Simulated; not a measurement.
All-electron atom: the caesium ion Cs+ in [Xe].

Calculated with a radial shooting solver on a logarithmic mesh with Libxc functionals: scalar-relativistic Kohn-Sham, PBE, spin-polarised, spherical densities, finite nucleus; Fermi nuclear charge, rms radius 4.8041 fm.

Energy parts (eV):
| part | energy |
|---|---|
| total | -211881.25 |
| kinetic | 223223.61 |
| electron-nucleus | -512441.63 |
| Hartree | 82558.29 |
| exchange-correlation | -5221.51 |

Orbitals (lengths in bohr, moments of r in powers of bohr; <r^-3> diverges for s and p1/2; r(max) is where P^2 peaks; r(90%) holds 90 % of the orbital's charge):
| orbital | occ. | eigenvalue (eV) | r(90%) | <r^2> | r(max) | <r^-3> |
|---|---|---|---|---|---|---|
| 1s | 2 | -35802.03 | 0.0470 | 0.0009251 | 0.01678 | - |
| 2s | 2 | -5620.448 | 0.173 | 0.01483 | 0.09488 | - |
| 2p | 6 | -5042.558 | 0.160 | 0.01177 | 0.07619 | 6587 |
| 3s | 2 | -1172.623 | 0.439 | 0.1022 | 0.2725 | - |
| 3p | 6 | -986.6284 | 0.445 | 0.1023 | 0.2666 | 1283 |
| 3d | 10 | -713.5861 | 0.429 | 0.08839 | 0.2204 | 176.6 |
| 4s | 2 | -225.5199 | 0.999 | 0.5447 | 0.6426 | - |
| 4p | 6 | -166.0560 | 1.08 | 0.6220 | 0.6730 | 262.3 |
| 4d | 10 | -79.4895 | 1.27 | 0.8150 | 0.7207 | 28.47 |
| 5s | 2 | -31.9359 | 2.52 | 3.406 | 1.544 | - |
| 5p | 6 | -18.6706 | 3.05 | 4.883 | 1.779 | 31.29 |

The highest occupied level is 5p at -18.671 eV. The electron density at the nucleus is 3.065e+05 e/bohr^3 (large components only). For comparison, the ionisation energy in NIST's Atomic Spectra Database is 23.157 eV (measured). In exact Kohn-Sham theory the highest level is minus the ionisation energy, but local and semilocal functionals leave it too shallow, through self-interaction and a potential that decays too fast; potentials with the right tail come closer. The density falls to 0.001 e/bohr^3 at r = 4.03 bohr.

Time and hardware: the run behind this needed 0.22 s (wall time) on one thread (processor not recorded).
